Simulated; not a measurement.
Gas-phase electronic energies from the program, PBE0-D4/def2-TZVP geometries. CCSD(T)/CBS adds triple-zeta CCSD(T) − MP2 to the extrapolated MP2 energy (def2 sets, frozen cores). DFT in def2-TZVPP. B3LYP here is the variant with VWN-RPA as its local correlation; programs differ in this. For Ga, Se outer-core shells are correlated without core-valence functions, which leaves a few kJ/mol of doubt a bond. Scalar relativity is left out up to krypton. One conformer a species, not always the lowest.

Consider the formal exchange of groups at the Si–Se bond: `C[SiH](N)[SeH]` + `[GaH3]` → `C[SiH](N)[GaH2]` + H₂Se.

`C[SiH](N)[SeH]`:

```xyz
11

C     0.256   -1.180    0.900
Si    0.214    0.303   -0.223
N    -1.045    1.329    0.312
Se   -0.314   -0.202   -2.393
H    -0.703   -1.702    0.889
H     0.482   -0.884    1.929
H     1.029   -1.879    0.574
H     1.574    0.911   -0.285
H    -1.302    1.372    1.284
H    -1.286    2.172   -0.183
H     1.094   -0.240   -2.804
```

`[GaH3]`:

Z-matrix (Å, degrees):
```
Ga
H 1 1.568
H 1 1.568 2 120.0
H 1 1.568 2 120.0 3 -179.9
```

`C[SiH](N)[GaH2]`:

Cartesian coordinates in Å:
```
C -0.731 -1.247 0.974
Si 0.362 -0.268 -0.191
N 1.487 0.649 0.752
Ga -0.839 1.278 -1.604
H -1.443 -1.856 0.411
H -0.129 -1.922 1.589
H -1.290 -0.589 1.642
H 1.008 -1.279 -1.100
H 1.958 1.433 0.330
H 2.101 0.177 1.400
H -2.255 0.942 -2.213
H -0.229 2.683 -1.991
```

H₂Se:

Cartesian coordinates in Å:
```
Se -0.405 0.512 0.204
H -0.570 -0.626 -0.706
H 0.975 0.114 0.501
```

(1) Is it downhill or uphill in electronic energy at CCSD(T)/CBS, and by how much? (An estimate is asked.)

(2) What do these levels give: B3LYP-D4, PBE, B3LYP, MP2/def2-QZVPP, SCS-MP2/def2-QZVPP, CCSD/CBS(def2)? (Estimate.)

Largest T1 diagnostic among the species: 0.013.

Answers

(1) Computed: Uphill: ΔE = +65.2 kJ/mol.

(2) Computed: B3LYP-D4 61.7, PBE 54.9, B3LYP 60.0, MP2/def2-QZVPP 74.1, SCS-MP2/def2-QZVPP 71.7, CCSD/CBS(def2) 65.6 kJ/mol.

From PBE to PBE0 (25 % exact exchange), in def2-TZVPP and without D4, ΔE moves by +5.8 kJ/mol.

Wall times of runs on species here (3 to 12 atoms): PBE0-D4/def2-TZVPP single point (4 runs), 0.56 to 4.2 s each on 2 to 4 threads; B3LYP-D4/def2-TZVPP single point (4 runs), 0.81 to 6.5 s each on 2 to 4 threads; PBE0-D4/def2-TZVP vibrational analysis (3 runs), 4.5 s to 2.8 min each on 2 to 4 threads; CCSD(T)/def2-QZVPP single point (2 runs), 7.5 to 29 s each on 2 threads; MP2/def2-QZVPP single point (2 runs), 23 to 30 s each on 4 threads; CCSD(T)/def2-TZVPP single point (4 runs), 1.4 s to 3.9 min each on 2 to 4 threads. They ran on various AMD EPYC and Arm Neoverse processors (where recorded). Some hosts were shared, and the program was a development build.
